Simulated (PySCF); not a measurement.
## Computed structure and properties of OsO3(H2O)2

System: OsO3(H2O)2 (triplet); start: displaced along the imaginary mode (C2). Method: PySCF 2.14.0, UKS r2SCAN, Os def2-SVP with ECP60, O def2-SVP, H def2-SVP; non-relativistic Hamiltonian with scalar-relativistic core potentials where named; density fitting; no spin-orbit coupling.

Input of the relaxation:

```python
mol = gto.M(atom='''
Os    -0.08762     0.00000     0.00000
O     -0.80340    -0.00372     1.56660
O     -0.80340     0.00372    -1.56660
O      1.67351     0.00000     0.00000
O      0.40619     2.54107     0.02758
H      1.36588     2.66121    -0.13156
H      0.00302     3.41863    -0.25000
O      0.40619    -2.54107    -0.02758
H      0.00302    -3.41863     0.25000
H      1.36588    -2.66121     0.13156''',
    basis={'Os': 'def2-SVP', 'O': 'def2-SVP', 'H': 'def2-SVP'},
    ecp={'Os': 'def2-SVP'},
    charge=0, spin=2)
mf = dft.UKS(mol, xc='R2SCAN')
mf.grids.atom_grid = (50, 194)
mf = mf.density_fit()  # fitting sets: Os def2-universal-JKFIT, O def2-universal-JKFIT, H def2-universal-JKFIT
mf.conv_tol = 1e-08; mf.max_cycle = 55
mf.kernel(dm0)  # dm0: converged density of the start geometry
# quasi-Newton relaxation in Cartesian coordinates to a largest gradient under 0.00045 Eh/bohr, steps kept in the point group
```

Run from Python with OMP_NUM_THREADS=4; the lines above give its settings. Where DIIS fails, smearing, a level shift and second-order steps follow.
It took 3.7 min on 4 threads of Arm Neoverse V2, with other jobs on the host, from the converged density of the start.

Course of the relaxation:

```tsv
step	energy above end (eV)	largest force component within the symmetry (eV/Å)
0	0.2827	1.802
1	0.1911	0.194
2	0.1650	0.256
3	0.1442	0.743
4	0.1277	0.467
5	0.0984	0.366
6	0.0740	0.728
7	0.0585	0.186
17	0.0060	0.088
18	0.0037	0.050
19	0.0015	0.069
20	0.0004	0.054
21	0.0000	0.033
22	0.0000	0.023
```
(The steps between are left out.)

Relaxed geometry (C2):

```xyz
10

Os   -0.1391    0.0000    0.0000
O    -0.8594   -0.4581    1.4980
O    -0.8594    0.4581   -1.4980
O     1.6256    0.0000    0.0000
O     0.3933    2.5161    0.1823
H     1.3462    2.3403    0.1097
H     0.1413    2.8589   -0.6889
O     0.3933   -2.5161   -0.1823
H     0.1413   -2.8589    0.6889
H     1.3462   -2.3403   -0.1097
```

```json
{"contact": "Os1–O2 (O)", "Å": "1.724"}
{"contact": "Os1–O3 (O)", "Å": "1.724"}
{"contact": "Os1–O4 (O)", "Å": "1.765"}
{"contact": "Os1–O5 (H2O)", "Å": "2.578"}
{"contact": "Os1–O8 (H2O)", "Å": "2.578"}
```

On the finer grid (75, 302):

* HOMO: -5.46 eV
* LUMO: -4.44 eV
* Dipole about the centre of mass: 1.84 D
* Spin squared: 2.009
* Set of Mulliken populations of Os1 outside the core potential: s 2.61, p 6.46, d 5.88, f 0.14
* D3(BJ) dispersion energy (not in the energies): -0.059 eV

| atom | Mulliken (e) | Löwdin (e) | spin (e) |
| --- | --- | --- | --- |
| Os1 | 0.91 | 0.17 | 1.37 |
| O2 | -0.40 | -0.16 | 0.02 |
| O3 | -0.40 | -0.16 | 0.02 |
| O4 | -0.47 | -0.25 | 0.41 |
| O5 | -0.24 | -0.02 | 0.08 |
| H6 | 0.21 | 0.11 | 0.01 |
| H7 | 0.20 | 0.11 | 0.00 |
| O8 | -0.24 | -0.02 | 0.08 |
| H9 | 0.20 | 0.11 | 0.00 |
| H10 | 0.21 | 0.11 | 0.01 |

No frequency check is given here. The steps kept the symmetry C2 of the start, so a lower state may lie off it.

Rigid scan of O along the line from its metal, all other atoms held (where the atom bridges, its other bond changes as well):

| distance to O2 (Å) | energy (eV) |
| --- | --- |
| 1.42 | 3.893 |
| 1.52 | 1.412 |
| 1.62 | 0.291 |
| 1.72 | 0.000 |
| 1.82 | 0.196 |
| 1.92 | 0.654 |
| 2.02 | 1.228 |
| 2.17 | 2.119 |

Taking off one H2O (charge 0, singlet; the rest: triplet) in vacuum, both parts rigid, costs 0.65 eV; the small basis without counterpoise inflates it.

Rigid scan of H2O along the line from its metal, all other atoms held (where the atom bridges, its other bond changes as well):

(distance to O5 (Å), energy (eV)): (2.28, 0.112), (2.38, 0.046), (2.48, 0.009), (2.58, 0.000), (2.68, 0.011), (2.78, 0.037), (2.98, 0.111), (3.28, 0.232), (3.68, 0.368), (4.18, 0.491)

One start shape was tried, so this needn't be the lowest isomer.

Open shells may have lower solutions than the one found.
